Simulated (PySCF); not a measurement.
This PySCF input asks for the NMR shieldings of SMILES S(BSBF)CF, CH$_{4}$B$_{2}$F$_{2}$S$_{2}$; the geometry comes from GFN2-xTB.

```python
import basis_set_exchange as bse
import numpy as np
from pyscf import gto, dft
from pyscf.prop import nmr

atoms = """
F     2.410227   -0.139348    1.756022
B     2.979173   -0.069044    0.571774
S     2.001590   -0.067741   -0.924412
B     0.296696   -0.119003   -0.334686
S    -1.019107   -0.141761   -1.520916
C    -2.493443   -0.127660   -0.424164
F    -2.478278    0.938753    0.413765
H     4.144464   -0.015091    0.513584
H     0.052137   -0.135169    0.804450
H    -3.373678   -0.046192   -1.065078
H    -2.514356   -1.035151    0.183698
"""
names = dict.fromkeys(["F", "B", "S", "C", "H"], "pcSseg-1")
basis = {el: gto.basis.parse(bse.get_basis(n, elements=[el], fmt="nwchem")) for el, n in names.items()}
mol = gto.M(atom=atoms, basis=basis, charge=0, verbose=0)
mf = dft.RKS(mol, xc="PBE0")
mf.grids.level = 2
mf.grids.alignment = dft.numint.BLKSIZE   # the property module wants whole blocks of grid points
mf.conv_tol = 1e-9
mf.kernel()

calc = nmr.RKS(mf)   # GIAO
C = mf.mo_coeff
Co = C[:, mf.mo_occ > 0]
resp = mf.gen_response(singlet=True, hermi=2)
def vind(x):   # induced exchange potential for any number of trial vectors
    d = np.einsum("pi,xij,qj->xpq", C, 2 * x.reshape(-1, C.shape[1], Co.shape[1]), Co, optimize=True)
    return np.einsum("xpq,pi,qj->xij", resp(d - d.transpose(0, 2, 1)), C, Co, optimize=True).ravel()
mo1, _ = nmr.rhf.solve_mo1(calc, with_cphf=vind)
sigma = calc.kernel(mo1)
for i, s in enumerate(sigma):   # ppm
    w = np.linalg.eigvalsh((s + s.T) / 2)
    print("%2d %-2s iso %8.1f  s11 %8.1f  s22 %8.1f  s33 %8.1f" % (i, mol.atom_pure_symbol(i), w.mean(), *w))
```

Q: What are the results?

A: 
```
 0 F  iso    195.7  s11     15.0  s22     88.8  s33    483.4
 1 B  iso     53.8  s11      5.8  s22     65.2  s33     90.4
 2 S  iso    459.6  s11    195.0  s22    462.1  s33    721.7
 3 B  iso     35.8  s11    -21.7  s22      7.6  s33    121.5
 4 S  iso    357.1  s11    167.7  s22    351.9  s33    551.5
 5 C  iso     96.1  s11     55.9  s22     89.3  s33    143.2
 6 F  iso    386.2  s11    319.4  s22    366.3  s33    473.0
 7 H  iso     25.9  s11     23.6  s22     24.5  s33     29.7
 8 H  iso     23.7  s11     19.5  s22     22.1  s33     29.4
 9 H  iso     25.8  s11     20.8  s22     26.1  s33     30.5
10 H  iso     25.8  s11     20.8  s22     26.4  s33     30.3
```

These numbers come from an equivalent density-fitted implementation of the same equations, which agrees with the script to about 0.01 ppm for H and up to a few tenths of a ppm for heavy atoms, so last digits may differ.

Size and cost of the density-fitted run: 153 basis functions, 18 s wall time on 1 thread of an Arm Neoverse V1, shared host; peak memory 0.71 GiB.
